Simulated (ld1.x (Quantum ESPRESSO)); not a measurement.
**nobelium (No): PAW pseudisation with PBEsol, scalar-relativistic reference atom.**

Input for ld1.x (Quantum ESPRESSO) 7.5:

```
&input
   title='No', zed=102., rel=1, dft='PBESOL', iswitch=3,
   config='[Rn] 5f14 6d0 7s1.75 7p0.25',
   nld=4, rlderiv=3.30, eminld=-7.0, emaxld=5.0, deld=0.02
 /
 &inputp
   pseudotype=3, lpaw=.true., tm=.true., lloc=-1, rcloc=1.05,
   nlcc=.true., rcore=0.85,
   which_augfun='GAUSS', rmatch_augfun=1.15,
   file_pseudopw='No.UPF', file_wfcaegen='ae.wfc', file_wfcncgen='nc.wfc', file_beta='beta', file_chi='chi', file_wfcusgen='us.wfc'
 /
8
6S  1  0   2.00   0.00  1.80  2.00  0.0
7S  2  0   1.75   0.00  1.80  2.00  0.0
6P  2  1   6.00   0.00  2.30  2.55  0.0
7P  3  1   0.25   0.00  2.30  2.55  0.0
6D  3  2   0.00   0.00  2.35  3.05  0.0
6D  3  2   0.00   1.25  2.35  3.05  0.0
5F  4  3  14.00   0.00  1.20  1.30  0.0
5F  4  3   0.00  -0.10  1.20  1.30  0.0
 &test
   configts(1)='5f14 6s2 6p6 6d0 7s1.75 7p0.25'
 /
```

Command:

```bash
ld1.x < No.in > No.out
```

The program printed (shortened: banner, matrices, multipoles, cross overlaps and the repeated all-electron block are left out):

```
Program LD1 v.7.5
     --------------------------- All-electron run ----------------------------

     No
     scalar relativistic calculation

     atomic number is102.00
     dft =PBESOL   lsd =0 sic =0 latt =0  beta=0.20 tr2=1.0E-14
     Exchange-correlation= PBESOL
                           (   1   4  10   8   0   0   0)
     mesh =1299 r(mesh) =  99.48702 a.u. xmin = -7.00 dx = 0.01250
     1 Ry =  13.60569312 eV, c = 137.03599908

     n l     nl                  e(Ry)          e(Ha)          e(eV)
     1 0     1S 1( 2.00)    -11056.2880     -5528.1440   -150428.4614
     2 0     2S 1( 2.00)     -2153.9874     -1076.9937    -29306.4912
     2 1     2P 1( 6.00)     -1708.8978      -854.4489    -23250.7390
     3 0     3S 1( 2.00)      -560.7877      -280.3939     -7629.9057
     3 1     3P 1( 6.00)      -440.2582      -220.1291     -5990.0183
     4 0     4S 1( 2.00)      -150.8589       -75.4295     -2052.5401
     4 1     4P 1( 6.00)      -111.7430       -55.8715     -1520.3412
     3 2     3D 1(10.00)      -353.3181      -176.6591     -4807.1381
     5 0     5S 1( 2.00)       -34.8704       -17.4352      -474.4355
     5 1     5P 1( 6.00)       -22.2553       -11.1276      -302.7983
     4 2     4D 1(10.00)       -78.6164       -39.3082     -1069.6303
     6 0     6S 1( 2.00)        -4.7534        -2.3767       -64.6730
     5 2     5D 1(10.00)       -10.8041        -5.4021      -146.9975
     4 3     4F 1(14.00)       -45.5376       -22.7688      -619.5707
     6 1     6P 1( 6.00)        -1.9285        -0.9642       -26.2379
     5 3     5F 1(14.00)        -0.4675        -0.2338        -6.3611
     6 2     6D 1( 0.00)        -0.0446        -0.0223        -0.6068
     7 0     7S 1( 1.75)        -0.3310        -0.1655        -4.5028
     7 1     7P 1( 0.25)        -0.0744        -0.0372        -1.0118

     final scf error:  7.8E-15 reached in  37 iterations

     Etot =  -73168.052075 Ry,  -36584.026037 Ha, -995502.062937 eV

     Ekin =   91059.363549 Ry,   45529.681774 Ha, 1238925.756420 eV
     Encl = -189920.135926 Ry,  -94960.067963 Ha,-2583995.087284 eV
     Eh   =   26820.564600 Ry,   13410.282300 Ha,  364912.371329 eV
     Exc  =   -1127.844297 Ry,    -563.922149 Ha,  -15345.103401 eV

     normalization and overlap integrals

     s(1S/1S) =  1.000000  <r> =   0.0116  <r2> =    0.0002  r(max) =   0.0066
     s(2S/2S) =  1.000000  <r> =   0.0486  <r2> =    0.0028  r(max) =   0.0408
     s(2P/2P) =  1.000000  <r> =   0.0469  <r2> =    0.0027  r(max) =   0.0360
     s(3S/3S) =  1.000000  <r> =   0.1258  <r2> =    0.0182  r(max) =   0.1165
     s(3P/3P) =  1.000000  <r> =   0.1329  <r2> =    0.0205  r(max) =   0.1225
     s(4S/4S) =  1.000000  <r> =   0.2698  <r2> =    0.0822  r(max) =   0.2592
     s(4P/4P) =  1.000000  <r> =   0.2960  <r2> =    0.0995  r(max) =   0.2830
     s(3D/3D) =  1.000000  <r> =   0.1216  <r2> =    0.0173  r(max) =   0.1003
     s(5S/5S) =  1.000000  <r> =   0.5445  <r2> =    0.3315  r(max) =   0.5221
     s(5P/5P) =  1.000000  <r> =   0.6212  <r2> =    0.4332  r(max) =   0.5916
     s(4D/4D) =  1.000000  <r> =   0.3057  <r2> =    0.1074  r(max) =   0.2830
     s(6S/6S) =  1.000000  <r> =   1.2032  <r2> =    1.6204  r(max) =   1.0915
     s(5D/5D) =  1.000000  <r> =   0.7161  <r2> =    0.5825  r(max) =   0.6538
     s(4F/4F) =  1.000000  <r> =   0.2946  <r2> =    0.1006  r(max) =   0.2435
     s(6P/6P) =  1.000000  <r> =   1.5642  <r2> =    2.7732  r(max) =   1.3499
     s(5F/5F) =  1.000000  <r> =   1.0588  <r2> =    1.4064  r(max) =   0.7886
     s(6D/6D) =  1.000000  <r> =   4.3264  <r2> =   25.1650  r(max) =   2.4291
     s(7S/7S) =  1.000000  <r> =   3.7081  <r2> =   15.7056  r(max) =   3.0803
     s(7P/7P) =  1.000000  <r> =   6.2882  <r2> =   46.3788  r(max) =   4.8916

     ------------------------ End of All-electron run ------------------------

     --------------------- Generating PAW atomic setup --------------------

      Generating local potential from pseudized AE potential:
      Matching radius rcloc =   1.0500

      Local pseudo, rcloc= 1.051 Estimated cut-off energy=    22.90 Ry

      Computing core charge for nlcc:

       r > 0.85 : true rho core
       r < 0.85 : rho core = a sin(br)/r    a=  46.58  b=   3.10

      Integrated core pseudo-charge :  17.04
      Wfc-us  6S rcutus= 2.014  Estimated cut-off energy=    13.88 Ry
      Wfc-us  7S rcutus= 2.014  Estimated cut-off energy=    27.89 Ry
      Wfc-us  6P rcutus= 2.522  Estimated cut-off energy=    13.49 Ry
      Wfc-us  7P rcutus= 2.522  Estimated cut-off energy=    24.90 Ry
      Wfc-us  6D rcutus= 3.080  Estimated cut-off energy=    11.81 Ry
      Wfc-us  6D rcutus= 3.080  Estimated cut-off energy=    21.06 Ry
      Wfc-us  5F rcutus= 1.284  Estimated cut-off energy=    96.09 Ry
      Wfc-us  5F rcutus= 1.284  Estimated cut-off energy=    98.07 Ry

     Required augmentation: GAUSS   radius:    1.150000
     Message from routine us2paw:
     GAUSS augmentation functions are ususally harder than BESSEL; use BESSEL instead unless you have discontinuity in local potential

     Estimated PAW energy =-1481.793867 Ryd

     ------------------- End of pseudopotential generation -------------------

     Computing logarithmic derivative in   3.29959
     Computing logarithmic derivative in   3.29959
     Computing the partial wave expansion
     R is outside the sphere for l=    0 j= 0.00
     R is outside the sphere for l=    0 j= 0.00
     R is outside the sphere for l=    1 j= 0.00
     R is outside the sphere for l=    1 j= 0.00
     R is outside the sphere for l=    2 j= 0.00
     R is outside the sphere for l=    2 j= 0.00
     R is outside the sphere for l=    3 j= 0.00
     R is outside the sphere for l=    3 j= 0.00

     ---------------------- Testing the pseudopotential ----------------------

     No
     scalar relativistic calculation

     atomic number is102.00   valence charge is 24.00
     dft = SLA  PW   PSX  PSC   lsd =0 sic =0 latt =0  beta=0.20 tr2=1.0E-14
     mesh =1299 r(mesh) =  99.48702 xmin = -7.00 dx = 0.01250

     n l     nl             e AE (Ry)        e PS (Ry)    De AE-PS (Ry)
     4 3     5F   1(14.00)       -0.46753       -0.46749       -0.00004
     1 0     6S   1( 2.00)       -4.75338       -4.75337       -0.00001
     2 1     6P   1( 6.00)       -1.92845       -1.92844       -0.00001
     3 2     6D   1( 0.00)       -0.04460       -0.04460       -0.00000
     2 0     7S   1( 1.75)       -0.33095       -0.33095       -0.00000
     3 1     7P   1( 0.25)       -0.07437       -0.07437        0.00000

     eps = 9.6E-15  iter = 10

     Etot =  -73168.052075 Ry,  -36584.026037 Ha, -995502.062937 eV
     Etotps = -1481.793867 Ry,    -740.896933 Ha,  -20160.832624 eV

     Ekin =     799.519236 Ry,     399.759618 Ha,   10878.013375 eV
     Encl =   -1545.192501 Ry,    -772.596250 Ha,  -21023.414984 eV
     Ehrt =     391.723858 Ry,     195.861929 Ha,    5329.674599 eV
     Ecxc =   -1127.844460 Ry,    -563.922230 Ha,  -15345.105615 eV
     (Ecc =     -44.173615 Ry,     -22.086808 Ha,    -601.012651 eV)

     ---------------------- End of pseudopotential test ----------------------
```

Note: ghost state, extra bound levels that the all-electron valence spectrum of the same l lacks: s at -130.1 eV (p, d not tested). A true bound ghost makes a file unfit for plane-wave use. Its overlap operator is not positive definite in a basis up to 400 Ry (lowest eigenvalue p -0.54, d -0.33), so the file is unfit for use: the generalised eigenproblem breaks down once the basis is large enough, and its test numbers describe a broken file.

Generation and configuration tests took about 7.2 s on one core of a shared server CPU.
